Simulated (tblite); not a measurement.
Compound: C₆H₈N (doublet state).
Structure used (GFN2-xTB), in Å, numbered top down from 1:
```xyz
15
C6H8N angstrom
C     -1.691    0.919   -0.455
C     -0.505    0.117   -0.836
C      0.698    0.166   -0.106
C      1.706    0.177    0.555
C      2.935    0.218    1.311
C     -1.769   -0.543   -0.061
N     -2.510   -1.373   -0.798
H     -2.354    1.221   -1.251
H     -1.588    1.626    0.356
H     -0.433   -0.212   -1.864
H      3.421    1.185    1.182
H      2.726    0.069    2.370
H      3.611   -0.565    0.969
H     -1.526   -0.754    0.986
H     -2.726   -2.243   -0.324
```

Computed values, GFN2-xTB/tblite, gas phase, harmonic and unscaled. This tight-binding method is rough: wavenumbers can miss measured ones by several per cent, in bad cases by 10 to 20. One conformer, not necessarily the lowest. Open shells enter through the occupations alone, without spin polarisation, and single modes of such species can be off by tens of per cent. The optimisation stopped once no atom felt more than 0.01 eV/Å.

Lowest wavenumbers of the output (negative numbers stand for imaginary wavenumbers):
```
mode    cm-1
  1     -27.3
  2      93.8
  3     118.1
  4     243.2
  5     267.7
  6     305.9
  7     384.7
  8     390.9
```

Question: Is this structure a minimum?

Answer: Not by this Hessian. 1 mode is imaginary beyond 20i (27i cm⁻¹), so at this level the point lies at or near a first-order saddle. The curvature is small, so loose convergence or finite differences may be the whole cause.

Question: Which atoms move in the imaginary mode?

Answer: 27i: H11 33 %, H13 31 %, H12 31 %. These are shares of the mass-weighted motion.

Question: What is the remedy?

Answer: Step along that mode in both directions, optimise again with tighter thresholds and repeat the frequencies. The zero-point energy of this point (74.5 kcal/mol) counts the 38 real modes alone, and thermal corrections from it aren't those of a minimum.

The GFN2-xTB harmonic vibrations run behind this (15 atoms in its input) took 0.28 s of wall time on one thread of Arm Neoverse V2, with a peak memory of 0.17 GiB. The host was shared with other jobs, which can slow a run.
